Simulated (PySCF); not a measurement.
## Heteronuclear NMR

Mapped SMILES: `[SiH3:1][NH:2][SiH2:3][c:4]1[cH:5][cH:6][cH:7][cH:8][cH:9]1`. Hydrogens are named by the atom that carries them.

Theory: coordinates at the GFN2-xTB level, shielding tensors at PBE0/pcSseg-1 (GIAO), in PySCF (one computed conformer, non-relativistic Hamiltonian, fast rotation and ring inversion assumed for equivalent nuclei, isolated molecule).

Q: What are the ²⁹Si shifts?

A: 
```tsv
atoms	environment	σ (ppm)	δ (ppm)
Si3	silicon bonded to C, N, 2 H	382.3	-34.2
Si1	silicon bonded to N, 3 H	405.5	-53.4
```

Shieldings were converted by a linear fit to measured shifts: ²⁹Si (scatter 8.9 ppm rms, 25.8 ppm with the 6 outliers that the fit left out vs TMS, solution or neat liquid). A few per cent of atoms miss by over 2 rms, more outside the fitted compound classes.

On a 300 MHz spectrometer ²⁹Si resonates near 59.6 MHz, so 1 ppm is 59.6 Hz.

Q: Where does ¹⁵N resonate?

A: 
```
atoms                 environment  σ (ppm)  δ (ppm)
   N2  nitrogen bonded to 2 Si, H    268.6   -395.5
```

Shieldings were converted by a linear fit to measured shifts: ¹⁵N: δ = -148.07 − 0.921σ (rms 6.3 ppm, 71 shifts vs CH3NO2, solution or neat liquid). A few per cent of atoms miss by over 2 rms, more outside the fitted compound classes.

On a 500 MHz spectrometer ¹⁵N resonates near 50.7 MHz, so 1 ppm is 50.7 Hz.

Time and hardware: the PBE0/pcSseg-1 NMR shielding run behind this (20 atoms in its input) took 48 s (wall time) on one thread of Arm Neoverse V2, with a peak memory of 0.93 GiB. The host was shared with other jobs, which can slow a run.
